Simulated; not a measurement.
System: BAsH₆, charge 0, singlet. BAsH6 (SMILES B.[AsH3]).
B3LYP-D3(BJ)/def2-TZVP minimum from the program:
```
As
H 1 1.5097
H 1 1.5097 2 98.47
H 1 1.5097 2 98.47 3 99.94
B 1 2.0909 2 119.01 3 -130.03
H 5 1.2021 1 102.07 2 -60.00
H 5 1.2021 6 115.75 1 109.90
H 5 1.2021 6 115.75 7 140.19
```

Total energies in hartree. Open shells are spin-unrestricted; no spin-orbit coupling. Correlated methods leave the cores frozen (noble-gas shells, and filled d and f shells in the p block). No relativity. For partners of very few electrons the exact lower level stands in for a higher one.

| species | HF/cc-pVTZ | CCSD(T)/cc-pVTZ | HF/cc-pVQZ | CCSD(T)/cc-pVQZ | CCSDT(Q)/cc-pVTZ |
|---|---|---|---|---|---|
| 1: BAsH6 (SMILES B.[AsH3]) | -2262.38234 | -2262.72869 | -2262.38816 | -2262.75061 | -2262.73026 |
| 2: B (doublet) | -24.53207 | -24.59810 | -24.53297 | -24.60084 | -24.59852 |
| 3: H (doublet) | -0.49981 | -0.49981 | -0.49995 | -0.49995 | -0.49981 |
| 4: As (quartet) | -2234.23714 | -2234.32576 | -2234.23956 | -2234.33229 | -2234.32641 |

Question: Work out the atomisation energy (electronic, to ground-state atoms) in kcal/mol: take Hartree-Fock from cc-pVQZ, extrapolate the CCSD(T) correlation energy as X^-3 (X = 3, 4), and add CCSDT(Q) - CCSD(T) in cc-pVTZ. 1 hartree = 627.51 kcal/mol.

Answer: 
Species 1: correlation (64·(-0.36245) - 27·(-0.34635))/37 = -0.37420; step -0.00157; E1 = -2262.38816 + (-0.37420) + (-0.00157) = -2262.76393
Species 2: correlation (64·(-0.06787) - 27·(-0.06603))/37 = -0.06921; step -0.00042; E2 = -24.53297 + (-0.06921) + (-0.00042) = -24.60260
Species 3: correlation (64·(0.00000) - 27·(0.00000))/37 = 0.00000; step +0.00000; E3 = -0.49995 + (0.00000) + (+0.00000) = -0.49995
Species 4: correlation (64·(-0.09273) - 27·(-0.08862))/37 = -0.09573; step -0.00065; E4 = -2234.23956 + (-0.09573) + (-0.00065) = -2234.33594
-1·E1 +1·E2 +6·E3 +1·E4 = 0.82569 hartree = 518.1 kcal/mol.
